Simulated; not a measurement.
Dy III, 64 electrons, occupied as [Xe] 4f9.75 6s0.25 (fractional occupations, a model configuration). All-electron calculation, Dirac Kohn-Sham, BLYP, spin-unpolarised, spherical densities, point nucleus; open shells fill j = l - 1/2 first. Program: a radial shooting solver on a logarithmic mesh with Libxc functionals.

Unscreened Slater integrals over Kohn-Sham orbitals (cm^-1). Large and small components are both included.

F0(6s1/2,6s1/2): 58717
F0(6s1/2,4f7/2): 76035
G3(6s1/2,4f7/2): 3330.1
F0(6s1/2,4f5/2): 76134
G3(6s1/2,4f5/2): 3224.7
F0(6s1/2,5p3/2): 71953
G1(6s1/2,5p3/2): 6793.6
F0(4f7/2,4f7/2): 240670
F2(4f7/2,4f7/2): 111050
F4(4f7/2,4f7/2): 69054
F6(4f7/2,4f7/2): 49508
F0(4f7/2,4f5/2): 242780
F2(4f7/2,4f5/2): 112160
F4(4f7/2,4f5/2): 69769
G2(4f7/2,4f5/2): 111900
G4(4f7/2,4f5/2): 69612
G6(4f7/2,4f5/2): 49918
F0(4f7/2,5p3/2): 151810
F2(4f7/2,5p3/2): 51873
G2(4f7/2,5p3/2): 28302
G4(4f7/2,5p3/2): 21428
F0(4f5/2,4f5/2): 244920
F2(4f5/2,4f5/2): 113310
F4(4f5/2,4f5/2): 70513
F0(4f5/2,5p3/2): 152380
F2(4f5/2,5p3/2): 51465
G2(4f5/2,5p3/2): 27573
G4(4f5/2,5p3/2): 20966
F0(5p3/2,5p3/2): 126890
F2(5p3/2,5p3/2): 68097

Run time: the run behind this took 0.24 s (wall time) on one thread (processor not recorded).
